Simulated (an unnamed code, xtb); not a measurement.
One start relaxed at several levels (xtb for GFN2-xTB, else the unnamed code in def2-TZVP; the unnamed code runs restricted): diboron tetrachloride (intended: SMILES ClB(Cl)B(Cl)Cl), all coordinates scaled by 1.25.

```xyz
6

Cl     2.0449    -1.3455     1.4679
B      0.1271    -0.8536     0.6270
Cl    -1.5072    -2.1697     1.0901
B     -0.1283     0.8535    -0.6229
Cl     0.8796     1.0313    -2.5095
Cl    -1.4161     2.4840    -0.0527
```
Charge 0, spin multiplicity 1.

Bonds are judged by distance (1.2 times the sum of covalent radii, 1.32 for bridging hydrogen, 1.5 where pieces are held stiffly; atoms across a flat four-ring of two O, N, S or halogen bridges, and doubly bridged s-block atoms, are not joined).

```tsv
level	first stationary point	lowering from it (kcal/mol)	final structure	point group	B–B bonds (Å)	B–Cl bonds (Å)	lowest mode (cm⁻¹)	rough cost (core-s, shared machine)
GFN2-xTB	very flat minimum (lowest mode 11 cm⁻¹; its symmetry is not resolved)	0.0	same bonds	D2	1.703	1.721	11	-
PBE	minimum	0.0	same bonds	D2d	1.687	1.753	25	300
B3LYP (VWN5)	minimum	0.0	same bonds	D2d	1.685	1.752	28	500
```
